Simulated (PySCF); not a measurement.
**CH12OSi4Zn**

CH12OSi4Zn is a molecule, neutral, singlet. The structure, one conformer, was relaxed in the gas phase by PBE0-D3(BJ)/def2-SVP. No frequency run checks that it is a minimum.

SMILES: [CH3][Zn][O][Si]([SiH3])([SiH3])[SiH3]

Coordinates in Å:
```
Si1    -2.520    0.694   -1.440
Si2    -0.337    0.597   -0.578
Si3     0.930    2.324   -1.544
Si4     0.610   -1.447   -1.323
O5     -0.314    0.645    1.071
Zn6     0.306   -0.432    2.356
C7      0.940   -1.532    3.800
H8     -2.450    0.588   -2.933
H9     -3.347   -0.445   -0.927
H10    -3.211    1.974   -1.087
H11     0.379    3.679   -1.227
H12     0.928    2.146   -3.032
H13     2.350    2.271   -1.069
H14     1.115   -2.146   -0.087
H15     1.774   -1.281   -2.250
H16    -0.378   -2.365   -1.976
H17     0.191   -1.592    4.604
H18     1.870   -1.124    4.225
H19     1.144   -2.554    3.444
```

Shieldings: GIAO PBE0/pcSseg-1. Shifts are against computed references at the same level: C TMS (σ 184.4 ppm), H TMS (σ 31.27 ppm), Si TMS (σ 352.0 ppm). Core levels by delta-SCF with SCAN, pcX-2 on the ionised atom and pcseg-1 elsewhere, spin-free X2C (2p3/2 is the spin-free 2p value less a third of a first-order spin-orbit splitting); from the vacuum level, for chosen atoms.

(1) Give the NMR and core-level values of the distinct atoms.

(2) By CAM-B3LYP/def2-SVPD (TDDFT singlets, Tamm-Dancoff triplets, ionisation by delta-SCF), where does absorption start, and what does vertical ionisation take?

## Answers

(1) 
| atoms | bonded to | σ (ppm) | δ (ppm) | core level (eV) |
| --- | --- | --- | --- | --- |
| Si1 | 1 Si + 3 H | 454.0 | -102.0 | 2p3/2 105.98 |
| Si2 | 1 O + 3 Si | 366.2 | -14.2 | 2p3/2 106.06 |
| Si3 | 1 Si + 3 H | 454.0 | -102.0 | 2p3/2 106.00 |
| Si4 | 1 Si + 3 H | 440.6 | -88.6 | 2p3/2 106.12 |
| O5 | 1 Si + 1 Zn | 324.3 | - | 1s 536.38 |
| Zn6 | 1 C + 1 O | 1674.7 | - | - |
| C7 | 1 Zn + 3 H | 202.4 | -18.0 | - |
| H8 H9 H10 | 1 Si | 27.67 | 3.59 | - |
| H11 H12 H13 | 1 Si | 27.68 | 3.59 | - |
| H14 H15 H16 | 1 Si | 27.61 | 3.65 | - |
| H17 H18 H19 | 1 C | 31.41 | -0.14 | - |

Values are those of this one static structure, with the three H of a rotating XH3 group averaged; atoms that internal rotation interchanges would show their mean in an NMR spectrum.

(2) The first singlet with intensity lies at 5.98 eV (f 0.006); what lies below it is dark. The lowest singlet lies at 5.19 eV (f 0.000), the strongest of the first 6 at 6.36 eV (f 0.049), the lowest triplet at 4.75 eV; vertical ionisation takes 8.81 eV.

Timing: 3 timed runs behind this (inputs of 19 atoms) took 50 s to 5.1 min of wall time each, on one thread of Arm Neoverse V1. Of these: PBE0/pcSseg-1 NMR shielding, 50 s; TDDFT CAM-B3LYP/def2-SVPD, 5.1 min. Each time covers all that its run computed. The hosts were shared, so the times are rough.
